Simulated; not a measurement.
A set of 12 reactions (isomerisation), with CCSD(T)/CBS values in kJ/mol:

| reaction | ΔE |
| --- | --- |
| `C=[C]([SiH3])[GaH2]` → `C[CH]1[SiH2][GaH]1` | 48.0 |
| `[NH2][Ga]([SiH3])[BH]F` → `N[SiH]([GaH2])BF` | 25.4 |
| `CC[SiH](F)S` → `CS[SiH2]CF` | 266.2 |
| `O[SiH]([SiH3])[SiH3]` → `[SiH3]O[SiH2][SiH3]` | -104.6 |
| `C/C=C\[SiH2]Cl` → `C=C([SiH3])CCl` | 162.7 |
| `Cl[SiH2][CH2][GeH3]` → `C[SiH](Cl)[GeH3]` | -21.9 |
| `[AlH2][CH2][SiH2][SiH3]` → `[SiH3][CH2][AlH][SiH3]` | 2.1 |
| `FC1=CC(F)C1(F)F` → `FC(F)C#CC(F)F` | 42.2 |
| `CC1CCCCC1` → `C=CCCC(C)C` | 91.4 |
| `B[SiH](Br)C=O` → `BrB1C[SiH2]O1` | -370.5 |
| `C[N]=[W](=[O])([OH])[OH]` → `C[O][W]([NH2])(=[O])=[O]` | -12.5 |
| `C[SiH](I)C=N` → `N/C=C\[SiH2]I` | 10.7 |

Program: an electronic-structure code. Geometries: PBE0-D4/def2-TZVP. ΔE: electronic, gas phase. CCSD(T)/CBS is the MP2 limit (def2-TZVPP, def2-QZVPP) plus CCSD(T) − MP2 in def2-TZVPP, frozen cores. Double bonds are as drawn, so ΔE can hold a change between cis and trans. Functionals use def2-TZVPP. B3LYP here is the variant with VWN-RPA as its local correlation; programs differ in this. Elements past krypton have def2 core potentials. For Br, Ga, Ge, I, W outer-core shells are correlated without core-valence functions, which leaves a few kJ/mol of doubt a bond. Scalar relativity is left out up to krypton. Each species was taken in one conformer, which may not be the lowest.

Problem. Give the mean, mean absolute and largest difference (level minus CCSD(T)/CBS, kJ/mol) for: PBE-D4, r2SCAN-D4, PBE0-D4, B3LYP-D4, ωB97X-V, ωB97M-V, PBE, PBE0, B3LYP, MP2/def2-TZVPP, SCS-MP2/def2-QZVPP, HF/CBS(def2), MP2/CBS(def2), CCSD/CBS(def2). (Estimate.)

Solution. Computed: 
| level | mean | mean absolute | largest |
| --- | --- | --- | --- |
| PBE-D4 | -1.9 | 14.4 | 28.3 |
| r2SCAN-D4 | -2.3 | 7.9 | -15.1 |
| PBE0-D4 | -0.9 | 11.8 | 23.7 |
| B3LYP-D4 | -3.1 | 7.7 | 21.3 |
| ωB97X-V | -0.1 | 6.8 | 16.9 |
| ωB97M-V | -1.1 | 4.4 | -10.2 |
| PBE | -2.8 | 13.6 | 28.5 |
| PBE0 | -1.7 | 10.7 | -24.3 |
| B3LYP | -4.5 | 9.4 | 23.4 |
| MP2/def2-TZVPP | -1.4 | 6.0 | -22.2 |
| SCS-MP2/def2-QZVPP | -1.1 | 4.9 | -14.2 |
| HF/CBS(def2) | -1.8 | 16.7 | 46.7 |
| MP2/CBS(def2) | -1.0 | 7.0 | -23.8 |
| CCSD/CBS(def2) | 0.2 | 2.0 | -4.1 |

The largest T1 diagnostic in the set is 0.022, for `C[O][W]([NH2])(=[O])=[O]` (customary mark 0.02).

CCSD(T)/CBS is a level of theory with its own doubt, and the functionals carry their triple-zeta basis error, so these figures describe this set and don't rank the functionals.

Wall times of runs on species here (9 to 21 atoms): PBE-D4/def2-TZVPP single point (24 runs), 1.4 to 13 s each on 2 to 4 threads, plus one NVIDIA H100 GPU for 2 of the runs; B3LYP-D4/def2-TZVPP single point (24 runs), 3.1 to 9.5 s each on 2 to 4 threads, plus one NVIDIA H100 GPU for 2 of the runs; MP2/def2-QZVPP single point (24 runs), 6.5 to 48 s each on 2 to 4 threads, plus one NVIDIA H100 GPU for 2 of the runs; CCSD(T)/def2-TZVPP single point (24 runs), 16 s to 13 min each on 2 to 4 threads, plus one NVIDIA H100 GPU for 2 of the runs. They ran on various AMD EPYC, Arm Neoverse and Intel Xeon processors (where recorded). Some hosts and some GPUs were shared, so the times are rough. The program was a development build.
